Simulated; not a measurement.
`CC(C)CB(Cl)Cl` + tert-butanol → `CC(C)COC(C)(C)C` + `ClBCl`  (substitution at a C–B bond)

Calculated with an electronic-structure code (gas phase, PBE0-D4/def2-TZVP geometries, no zero-point term in ΔE). CBS: MP2 limit from def2 TZ/QZ plus the TZ coupled-cluster correction, frozen cores. This one scheme is used for every species. Functionals use def2-TZVPP. Each species was taken in one conformer, which may not be the lowest.

| level | ΔE (kJ/mol) |
| --- | --- |
| PBE-D4 | 84.5 |
| r2SCAN-D4 | 84.7 |
| r2SCANh-D4 | 85.5 |
| PBE0 | 87.7 |
| CAM-B3LYP | 79.1 |
| MP2/def2-TZVPP | 87.2 |
| CCSD(T)/def2-TZVPP | 80.5 |
| HF/CBS(def2) | 76.0 |

Q: What does CCSD(T)/CBS give? (Estimate.)

A: The calculation gave: +85.6 kJ/mol. The listed levels differ from it by -1.1, -0.9, -0.1, 2.1, -6.5, 1.6, -5.1, -9.6 kJ/mol.

Largest T1 diagnostic among the species: 0.012.

Leaving LDA and LC-ωPBE aside and taking each functional with its dispersion term where it has one, the values, not all of them listed here, spread over 10.7 kJ/mol, from BLYP-D4 to PBE-QIDH. At CCSD(T), def2-SVP lies −14.4 kJ/mol from the extrapolated value and def2-TZVPP −5.1 kJ/mol. In def2-TZVPP, CCSD(T) changes the Hartree–Fock value by +4.5 kJ/mol (the triples alone add −0.3 kJ/mol) and MP2 changes it by +11.2 kJ/mol.

CCSD(T)/CBS has its own doubt, a few kJ/mol and more with outer-core shells, so smaller differences from it don't rank the levels.

Wall times of runs on species here (4 to 27 atoms): BLYP-D4/def2-TZVPP single point (4 runs), 0.85 to 3.7 s each on 2 to 4 threads, plus one NVIDIA H100 GPU for 2 of the runs; PBE0-D4/def2-TZVP vibrational analysis (2 runs), 13 s to 2.6 min each on 2 threads, plus one NVIDIA H100 GPU for one of the runs. They ran on AMD EPYC 7R13 or Arm Neoverse V1. The hosts and some GPUs were shared with other jobs. The program was a development build.
